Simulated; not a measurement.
Species: the iodine ion I32+. Configuration: [Ar] 3d2.75 4f0.25 (fractional occupations, a model configuration).

All-electron calculation, scalar-relativistic Kohn-Sham, exchange-only LDA, spin-polarised, spherical densities, point nucleus; open shells are filled with parallel spins first (spin-orbit coupling, left out, can overturn this in heavy ions). Program: a radial shooting solver on a logarithmic mesh with Libxc functionals.

Energy parts (hartree):
total: -6376.32700
kinetic: 6727.66389
electron-nucleus: -14177.91183
Hartree: 1193.71117
exchange: -119.79023

Orbitals (lengths in bohr, moments of r in powers of bohr; r(90%) holds 90 % of the orbital's charge):
orbital  occ.  eigenvalue (hartree)  r(90%)      <r^4>
1s up       1             -1267.922  0.0490  2.649e-06
1s down     1             -1267.913  0.0490  2.649e-06
2s up       1             -243.1451   0.180  0.0004351
2s down     1             -242.7635   0.180  0.0004336
2p up       3             -224.3835   0.165  0.0003119
2p down     3             -224.0873   0.165  0.0003105
3s up       1             -85.79637   0.427    0.01412
3s down     1             -85.35421   0.428    0.01422
3p up       3             -79.82286   0.425    0.01372
3p down     3             -79.36920   0.426    0.01384
3d up    2.75             -72.01077   0.392   0.009723
3d down     0             -71.46856   0.394   0.009847
4s up       0             -42.76264   0.804     0.1841
4s down     0             -42.51554   0.805     0.1854
4p up       0             -40.38738   0.817     0.1946
4p down     0             -40.13953   0.819     0.1962
4f up    0.25             -34.53507   0.744     0.1265
4f down     0             -34.26233   0.747     0.1286

The highest occupied level is 4f up at -939.75 eV. The configuration is held as typed, so some empty levels lie below it. Summed over all electrons, <r^2> = 1.156 bohr^2, which gives a Langevin (diamagnetic) susceptibility term of -0.915 x 10^-6 cm^3/mol. Spin moment in Bohr magnetons: 3. The density falls to 0.001 e/bohr^3 at r = 1.06 bohr.

Cost: the calculation behind this took 0.18 s of wall time on one thread (processor not recorded).
